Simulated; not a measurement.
A set of 12 reactions (substitution), with CCSD(T)/CBS values in kJ/mol:

```json
{"reaction": "`CBC(C)=O` + `C=CCO` → `C=CCOC(C)=O` + `BC`", "ΔE": "-37.0"}
{"reaction": "`BC(=C)S` + `C1N[SiH2]1` → `BC(=C)N1C[SiH2]1` + H₂S", "ΔE": "-5.4"}
{"reaction": "`CCC1=CCCC1` + `[SiH3][NH][GeH3]` → `C[N]([SiH3])[GeH3]` + `CC1=CCCC1`", "ΔE": "39.1"}
{"reaction": "`C[CH](C)[Mg][F]` + `[NH2][InH][OH]` → `CC(C)[O][InH][NH2]` + `[F][MgH]`", "ΔE": "28.8"}
{"reaction": "`C[SiH](O)CF` + `[NH2][AlH2]` → `FC[NH][AlH2]` + `C[SiH2]O`", "ΔE": "25.2"}
{"reaction": "`C=C[SiH2][SnH3]` + `OB(O)O` → `C=COB(O)O` + `[SiH3][SnH3]`", "ΔE": "67.3"}
{"reaction": "`BN[SiH2]C` + `CC[SiH2]S` → `CC[SiH2]SC` + `BN[SiH3]`", "ΔE": "59.3"}
{"reaction": "`C=CC([SiH3])=S` + CH₃OH → `COC([SiH3])=S` + `C=C`", "ΔE": "15.5"}
{"reaction": "`COCC=S` + `N#CO` → `COC#N` + `OCC=S`", "ΔE": "-15.8"}
{"reaction": "`CBC(C)=S` + `OB([SiH3])Cl` → `COB([SiH3])Cl` + `BC(C)=S`", "ΔE": "92.2"}
{"reaction": "`C#C[CH](F)[SnH3]` + H₂Se → `C#C[SeH]` + `F[CH2][SnH3]`", "ΔE": "25.8"}
{"reaction": "`C=CCCCCCCCC` + `BO` → `BOCCC` + `C=CCCCCC`", "ΔE": "23.9"}
```

Computed with an electronic-structure code on PBE0-D4/def2-TZVP structures; ΔE is electronic, products minus reactants. CCSD(T)/CBS is the MP2 limit (def2-TZVPP, def2-QZVPP) plus CCSD(T) − MP2 in def2-TZVPP, frozen cores. This one scheme is used for every species. Functionals use def2-TZVPP. B3LYP here is the variant with VWN-RPA as its local correlation; programs differ in this. def2 core potentials past Kr. For Ge, In, Mg, Se, Sn outer-core shells are correlated without core-valence functions, which leaves a few kJ/mol of doubt a bond. Scalar relativity is left out up to krypton. Each species was taken in one conformer, which may not be the lowest. Close contacts that the SMILES don't draw, and that count in the energies: S···B 2.24 Å in `CBC(C)=S`; S···B 2.13 Å in `BC(C)=S`.

Give the mean, mean absolute and largest difference (level minus CCSD(T)/CBS, kJ/mol) for: PBE-D4, PBE0-D4, B3LYP-D4, ωB97X-V, ωB97M-V, B2PLYP, PBE, r2SCAN, B3LYP, MP2/def2-TZVPP, CCSD/def2-TZVPP, CCSD(T)/def2-TZVPP, HF/CBS(def2), MP2/CBS(def2). (Best estimate.)

The calculation gave: 
```tsv
level	mean	mean absolute	largest
PBE-D4	-3.8	5.4	-12.2
PBE0-D4	-3.0	3.4	-8.2
B3LYP-D4	-5.0	5.3	-10.5
ωB97X-V	-5.6	5.7	-12.2
ωB97M-V	-2.7	3.3	-9.8
B2PLYP	-3.7	4.0	-12.2
PBE	-4.0	6.5	-13.3
r2SCAN	-4.3	5.3	-13.5
B3LYP	-5.3	5.9	-21.0
MP2/def2-TZVPP	0.3	3.0	-5.9
CCSD/def2-TZVPP	-1.9	2.8	-4.8
CCSD(T)/def2-TZVPP	-2.0	2.4	-4.2
HF/CBS(def2)	-8.3	9.2	-26.2
MP2/CBS(def2)	2.3	3.2	8.9
```

The largest T1 diagnostic in the set is 0.019, for `BC(C)=S` (customary mark 0.02).

CCSD(T)/CBS is a level of theory with its own doubt, and the functionals carry their triple-zeta basis error, so these figures describe this set and don't rank the functionals.

Wall-clock times of runs on species here (3 to 30 atoms): PBE-D4/def2-TZVPP single point (48 runs), 0.2 to 18 s each on 2 to 4 threads, plus one NVIDIA H100 GPU for 7 of the runs; wB97X-V/def2-TZVPP single point (48 runs), 0.45 to 31 s each on 2 to 4 threads, plus one NVIDIA H100 GPU for 7 of the runs; MP2/def2-QZVPP single point (35 runs), 4.2 to 84 s each on 2 to 4 threads, plus one NVIDIA H100 GPU for 7 of the runs; PBE0-D4/def2-TZVP vibrational analysis (34 runs), 2.9 s to 9.5 min each on 2 to 4 threads, plus one NVIDIA H100 GPU for 2 of the runs. They ran on various AMD EPYC, Arm Neoverse and Intel Xeon processors (where recorded). Some hosts and some GPUs were shared, so the times are rough. The program was a development build.
